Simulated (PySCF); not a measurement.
Ga(THT)H3, C4H11GaS.
Structure used (PBE0-D3(BJ)/def2-SVP), in Å, numbered top down from 1:
```
atom  x, y, z in Å
Ga1    0.8234    1.2709   -2.1869
S2     0.6844    1.1623    0.3089
C3     1.2041   -0.5712    0.6260
C4    -0.0052   -1.2605    1.2431
C5    -1.2336   -0.7068    0.5320
C6    -1.1006    0.8091    0.5516
H7     2.0844   -0.5524    1.2825
H8     1.4882   -1.0208   -0.3367
H9     0.0785   -2.3536    1.1422
H10   -0.0576   -1.0333    2.3210
H11   -1.2488   -1.0564   -0.5125
H12   -2.1733   -1.0249    1.0088
H13   -1.6639    1.3121   -0.2467
H14   -1.3938    1.2410    1.5199
H15    2.3947    1.1796   -2.3185
H16    0.0952    2.6562   -2.3953
H17   -0.0047   -0.0520   -2.4789
```

The closed-shell ground state was solved at several levels (PySCF, density fitting, gas phase). Relativistic effects, spin–orbit coupling among them, are left out although an element past zinc is present.

```tsv
level	basis functions	HOMO (eV)	LUMO (eV)	gap (eV)	dipole (D)
PBE/pcSseg-1 (pcSseg-2 on Ga)	210	-6.31	-0.88	5.43	4.92
PBE0/def2-SVPD	233	-7.49	0.00	7.49	4.98
B3LYP/pcSseg-1 (pcSseg-2 on Ga)	210	-7.33	-0.07	7.26	4.92
```

(1) What might PBE0/pcSseg-1 (pcSseg-2 on Ga) (210 basis functions) give for the same quantities?

(2) Over all these levels, which gives the widest orbital gap and which the narrowest?

(3) In the pcSseg-1 (pcSseg-2 on Ga) basis, how does the gap go with the fixed share of exact exchange?

(4) How far do the dipole and the HOMO energy spread over the levels?

## Answers

(1) HOMO -7.53 eV, LUMO 0.14 eV, gap 7.67 eV, dipole 4.94 D.

(2) PBE0/pcSseg-1 (pcSseg-2 on Ga) (global hybrid, 25 % exact exchange) has the widest, 7.67 eV, and PBE/pcSseg-1 (pcSseg-2 on Ga) (GGA) the narrowest, 5.43 eV. The two share the basis. From the narrowest to the widest the HOMO moves by -1.22 eV and the LUMO by +1.02 eV.

(3) PBE (0 %) 5.43 eV; B3LYP (20 %) 7.26 eV; PBE0 (25 %) 7.67 eV. Each rise in the share widens the gap here.

(4) The dipole runs from 4.92 to 4.98 D (mean 4.94 D) and the HOMO from -7.53 to -6.31 eV.

One conformer stands for the species.

Wall-clock times with 17 atoms in the input: B3LYP/pcSseg-1 Ga:pcSseg-2 NMR shielding, 30 s; PBE/pcSseg-1 Ga:pcSseg-2 NMR shielding, 42 s; PBE0/pcSseg-1 Ga:pcSseg-2 NMR shielding, 43 s; TDDFT PBE0/def2-SVPD, 65 s. They ran on one thread of Arm Neoverse V1. The times give a sense of scale, and aren't a controlled comparison. The hosts were shared, so the times are rough.
